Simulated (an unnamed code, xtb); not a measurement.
One start, two levels: Ge2H10Si2 (intended: SMILES [GeH3][SiH2][SiH2][GeH3]), torsions set: Ge1-Si2-Si3-Ge4 = 0 deg, H5-Ge1-Si2-Si3 = -60 deg, Si2-Si3-Ge4-H12 = 180 deg.

```xyz
14

Ge     1.4242    -0.3208    -1.4887
Si    -0.6843    -1.1477    -1.0232
Si    -1.4490    -0.1812     0.8368
Ge     0.1438     1.2977     1.6257
H      1.3447     1.2137    -1.6921
H      2.3707    -0.6419    -0.3041
H      1.9634    -0.9927    -2.7771
H     -0.6128    -2.6033    -0.8285
H     -1.5883    -0.8392    -2.1408
H     -1.7048    -1.2124     1.8531
H     -2.6929     0.5440     0.5395
H     -0.3816     1.9727     2.9182
H      1.4554     0.5306     1.9314
H      0.4114     2.3806     0.5496
```
Charge 0, spin multiplicity 1.

With GFN2-xTB as run in xtb 6.7.1 the first stationary point (saddle of order 1 or more (46i, 15i cm⁻¹; values under 20i may be noise); C2v, probably held by the symmetry of the start) lies 10.3 kcal/mol below the start; after following the imaginary mode down by a further 0.24 kcal/mol, the intended bonds are there; point group C2.

**Question.** What does PBE0/def2-TZVP, restricted in the unnamed code give from the same start?

**Answer.** The same connectivity: the first stationary point (first-order saddle, 50i cm⁻¹; C2v, probably held by the symmetry of the start) lies 5.59 kcal/mol below the start; after following the imaginary mode down by a further 1.15 kcal/mol, the intended bonds are there; point group C2.
Distances (Å): Ge1–Si2 2.383, Ge1–H5 1.538, Ge1–H6 1.538, Ge1–H7 1.538, Si2–Si3 2.340, Si2–H8 1.490, Si2–H9 1.490, Si3–Ge4 2.383, Si3–H10 1.490, Si3–H11 1.490, Ge4–H12 1.538, Ge4–H13 1.538, Ge4–H14 1.538; angles (°): Si2–Ge1–H5 110.4, Si2–Ge1–H6 110.5, Si2–Ge1–H7 110.8, H5–Ge1–H6 108.2, H5–Ge1–H7 108.4, H6–Ge1–H7 108.4, Ge1–Si2–Si3 111.4, Ge1–Si2–H8 109.0, Ge1–Si2–H9 109.0, Si3–Si2–H8 109.2, Si3–Si2–H9 110.2, H8–Si2–H9 108.0, Si2–Si3–Ge4 111.3, Si2–Si3–H10 110.2 (the first ones only). PBE0: Another start of this set ends 0.18 kcal/mol lower at this level (same bonds; that end against this one: another conformation, Ge–Si–Si–Ge torsions 180° against 62°; C2h). Bonds are judged by distance (1.2 times the sum of covalent radii, 1.32 for bridging hydrogen, 1.5 where pieces are held stiffly; atoms across a flat four-ring of two O, N, S or halogen bridges, and doubly bridged s-block atoms, are not joined).
